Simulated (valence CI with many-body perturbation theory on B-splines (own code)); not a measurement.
## Level structure of Fr¹⁴⁺

Method: configuration interaction combined with many-body perturbation theory (CI+MBPT): five valence electrons over a frozen Dirac-Fock core [Xe] 4f14, radial functions for each j: 7 s, 7 p, 8 d, 6 f, 4 g, 1 h, with the one-electron correlation potential Σ1 (screened to all orders), the two-electron term Σ2, the three-electron term Σ3, Breit, model QED; selected single and double excitations, second order for the rest, scaled by the run's own slope (own B-spline code, finite nucleus).

No measured levels were compared; by estimate terms of the open shell hold to 2 to 4 % of their energy, and close levels can change places. Among the levels kept, up to 850 cm⁻¹ of a level comes from second order outside the variational space, and about a tenth of that is noise between levels of different J, which matters for small intervals. Excitations out of the core, of the other parity, are not computed and may begin above about 62.1 eV (a cautious bound); beyond it only levels of the ground parity were kept, without lifetimes.

Levels 1 to 45 of 100, with energies above the lowest level, (5d3/2^4 5d5/2) J=5/2. "Leading %" is the weight of the configuration and term that name the level; weights of strongly mixed levels are sums over their largest components and can fall short. In the jj column 3d3/2^4 stands for four electrons in 3d with j = 3/2. Lifetimes count E1, E2, E3, M1 and M2 decay at the calculated energies, and are blank where another channel may lead or the interval is too uncertain; long ones can be off by a factor of two.

| No. | Configuration | Term | J | E (eV) | Leading % | g | Lifetime | Leading jj |
| --- | --- | --- | --- | --- | --- | --- | --- | --- |
| 1 | 5d⁵ | ⁴P | 5/2 | 0.000 | 30 | 1.508 |  | 5d3/2^4 5d5/2 (80 %) |
| 2 | 5d⁵ | ⁶S | 5/2 | 4.047 | 36 | 1.280 | 747 μs | 5d3/2^3 5d5/2^2 (71 %) |
| 3 | 5d⁵ | ⁴G | 7/2 | 6.268 | 39 | 1.157 | 1.22 ms | 5d3/2^3 5d5/2^2 (97 %) |
| 4 | 5d⁵ | ⁴D | 3/2 | 6.484 | 43 | 1.231 | 418 μs | 5d3/2^3 5d5/2^2 (96 %) |
| 5 | 5d⁵ | ⁴G | 11/2 | 6.758 | 44 | 1.137 |  | 5d3/2^3 5d5/2^2 (95 %) |
| 6 | 5d⁵ | ⁴G | 9/2 | 7.343 | 43 | 1.153 | 88.4 ms | 5d3/2^3 5d5/2^2 (89 %) |
| 7 | 5d⁵ | ⁴D | 5/2 | 7.642 | 37 | 1.139 | 2.19 ms | 5d3/2^3 5d5/2^2 (79 %) |
| 8 | 5d⁵ | ⁴P | 1/2 | 8.013 | 51 | 1.796 | 16.1 ms | 5d3/2^3 5d5/2^2 (80 %) |
| 9 | 5d⁵ | ²F | 7/2 | 8.774 | 36 | 1.103 | 9.17 ms | 5d3/2^3 5d5/2^2 (91 %) |
| 10 | 5d⁵ | ²D | 5/2 | 10.367 | 34 | 1.240 | 248 μs | 5d3/2^2 5d5/2^3 (71 %) |
| 11 | 5d⁵ | ²D | 3/2 | 10.882 | 52 | 0.783 | 1.68 ms | 5d3/2^3 5d5/2^2 (70 %) |
| 12 | 5d⁵ | ⁴D | 7/2 | 11.463 | 51 | 1.219 | 522 μs | 5d3/2^2 5d5/2^3 (94 %) |
| 13 | 5d⁵ | ²I | 11/2 | 11.816 | 54 | 1.076 | 730 μs | 5d3/2^2 5d5/2^3 (96 %) |
| 14 | 5d⁵ | ⁴G | 9/2 | 12.140 | 49 | 1.149 | 757 μs | 5d3/2^2 5d5/2^3 (89 %) |
| 15 | 5d⁵ | ⁴D | 1/2 | 12.396 | 73 | 0.626 | 413 μs | 5d3/2^2 5d5/2^3 (94 %) |
| 16 | 5d⁵ | ⁴P | 3/2 | 12.881 | 52 | 1.200 | 216 μs | 5d3/2^2 5d5/2^3 (93 %) |
| 17 | 5d⁵ | ²I | 13/2 | 12.894 | 99 | 1.076 | 3.33 ms | 5d3/2^2 5d5/2^3 (99 %) |
| 18 | 5d⁵ | ²F | 5/2 | 13.150 | 41 | 1.014 | 421 μs | 5d3/2^2 5d5/2^3 (91 %) |
| 19 | 5d⁵ | ²H | 9/2 | 14.314 | 51 | 1.111 | 294 μs | 5d3/2^2 5d5/2^3 (99 %) |
| 20 | 5d⁵ | ²G | 7/2 | 14.579 | 61 | 0.993 | 1.17 ms | 5d3/2^2 5d5/2^3 (98 %) |
| 21 | 5d⁵ | ⁴F | 5/2 | 14.778 | 59 | 1.042 | 315 μs | 5d3/2^2 5d5/2^3 (94 %) |
| 22 | 5d⁵ | ²D | 3/2 | 15.283 | 88 | 0.831 | 732 μs | 5d3/2^2 5d5/2^3 (71 %) |
| 23 | 5d⁵ | ²S | 1/2 | 15.932 | 40 | 1.837 | 340 μs | 5d3/2^2 5d5/2^3 (67 %) |
| 24 | 5d⁵ | ²F | 7/2 | 16.023 | 41 | 1.055 | 492 μs | 5d3/2^2 5d5/2^3 (88 %) |
| 25 | 5d⁵ | ²G | 9/2 | 17.381 | 69 | 1.105 | 794 μs | 5d3/2^2 5d5/2^3 (88 %) |
| 26 | 5d⁵ | ⁴P | 5/2 | 17.565 | 36 | 1.247 | 127 μs | 5d3/2 5d5/2^4 (86 %) |
| 27 | 5d⁵ | ⁴F | 7/2 | 19.086 | 32 | 1.195 | 187 μs | 5d3/2 5d5/2^4 (97 %) |
| 28 | 5d⁵ | ²D | 3/2 | 19.631 | 50 | 0.945 | 178 μs | 5d3/2 5d5/2^4 (74 %) |
| 29 | 5d⁵ | ²H | 11/2 | 19.648 | 60 | 1.071 | 215 μs | 5d3/2 5d5/2^4 (97 %) |
| 30 | 5d⁵ | ²D | 5/2 | 20.129 | 66 | 1.137 | 272 μs | 5d3/2^2 5d5/2^3 (62 %) |
| 31 | 5d⁵ | ²P | 3/2 | 20.161 | 71 | 1.189 | 351 μs | 5d3/2^2 5d5/2^3 (73 %) |
| 32 | 5d⁵ | ²G | 9/2 | 20.912 | 67 | 1.113 | 274 μs | 5d3/2 5d5/2^4 (86 %) |
| 33 | 5d⁵ | ²D | 5/2 | 21.658 | 66 | 1.113 | 239 μs | 5d3/2 5d5/2^4 (60 %) |
| 34 | 5d⁵ | ²G | 7/2 | 22.089 | 62 | 0.987 | 261 μs | 5d3/2 5d5/2^4 (91 %) |
| 35 | 5d⁵ | ²P | 1/2 | 23.729 | 66 | 1.073 | 236 μs | 5d3/2 5d5/2^4 (79 %) |
| 36 | 5d⁵ | ²D | 3/2 | 26.359 | 76 | 0.879 | 153 μs | 5d3/2 5d5/2^4 (89 %) |
| 37 | 5d⁵ | ²D | 5/2 | 27.168 | 56 | 1.158 | 93.6 μs | 5d5/2^5 (80 %) |
| 38 | 5d⁴6s | ⁴P | 1/2 | 64.757 | 42 | 2.453 |  | 5d3/2^4 6s (90 %) |
| 39 | 5d⁴6s | ⁶D | 3/2 | 68.854 | 64 | 1.773 |  | 5d3/2^3 5d5/2 6s (91 %) |
| 40 | 5d⁴6s | ⁴D | 1/2 | 70.261 | 40 | 1.109 |  | 5d3/2^3 5d5/2 6s (89 %) |
| 41 | 5d⁴6s | ⁶D | 5/2 | 70.831 | 62 | 1.509 |  | 5d3/2^3 5d5/2 6s (70 %) |
| 42 | 5d⁴6s | ⁴F | 9/2 | 71.508 | 33 | 1.254 |  | 5d3/2^3 5d5/2 6s (90 %) |
| 43 | 5d⁴6s | ⁶D | 7/2 | 71.526 | 34 | 1.265 |  | 5d3/2^3 5d5/2 6s (81 %) |
| 44 | 5d⁴6s | ⁴D | 3/2 | 72.363 | 49 | 1.050 |  | 5d3/2^3 5d5/2 6s (85 %) |
| 45 | 5d⁴6s | ⁴H | 7/2 | 72.463 | 24 | 1.054 |  | 5d3/2^3 5d5/2 6s (88 %) |

Where two levels of one J and parity lie close, their mixing, g and order are uncertain.

The ionisation energy to 5d⁴ ³P0 of the next ion comes out as 294.12 eV (NIST: 293 ± 3 eV (theoretical)). All 100 levels together are meant to be complete up to 62.090 eV.

Cost: the calculation behind this needed 50 min on one thread of Arm Neoverse N1. The host was shared with other jobs, which can slow a run.
